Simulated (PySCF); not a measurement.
C2H5ClOSi2, SMILES [Si@H]1(O)C(=C[SiH2]1)Cl. Heavy atoms are numbered as in [OH:1][Si@@H:2]1[SiH2:3][CH:4]=[C:5]1[Cl:6]. Hydrogens are named by the atom that carries them.

Geometry optimised at B3LYP-D3(BJ)/def2-SVP. The structure was generated by enumeration; whether it is a known compound was not checked. One conformer was computed; it need not be the lowest.

The numbers are results of PySCF with M06-2X/def2-TZVP, not measurements.

ESP charges are fitted to the potential on shells at 1.4 to 2.0 van der Waals radii. Atomic charges (e), one atom of each kind:

| atom | meta-Löwdin | ESP fit | Löwdin | Mulliken | IAO |
|---|---|---|---|---|---|
| O1 (OH) | -0.75 | -0.63 | -0.13 | -0.55 | -0.80 |
| Si2 (SiH) | 0.80 | 0.47 | 0.15 | 0.40 | 0.92 |
| Si3 (SiH2) | 0.34 | -0.02 | 0.22 | 0.08 | 0.44 |
| C4 (CH) | -0.33 | -0.10 | -0.26 | -0.22 | -0.41 |
| C5 | -0.22 | -0.20 | -0.56 | -0.10 | -0.30 |
| Cl6 | -0.06 | -0.06 | 0.35 | -0.09 | -0.04 |
| H on O1 | 0.35 | 0.43 | 0.18 | 0.34 | 0.37 |
| H on Si2 | -0.09 | -0.03 | -0.02 | 0.00 | -0.12 |
| H on Si3 | -0.08 | 0.00 | -0.03 | -0.01 | -0.11 |
| H on C4 | 0.13 | 0.14 | 0.13 | 0.15 | 0.16 |

Problem. Give the Mayer and Wiberg (Löwdin basis) orders of the bonds. (The exact figures need the calculation; the answer reports its results.)

Solution. 
```tsv
bond	Mayer	Wiberg
O1–Si2	1.15	1.67
Si2–Si3	0.94	0.99
Si3–C4	0.93	1.10
Si2–C5	0.87	1.04
C4–C5	1.71	2.00
C5–Cl6	1.06	1.70
```
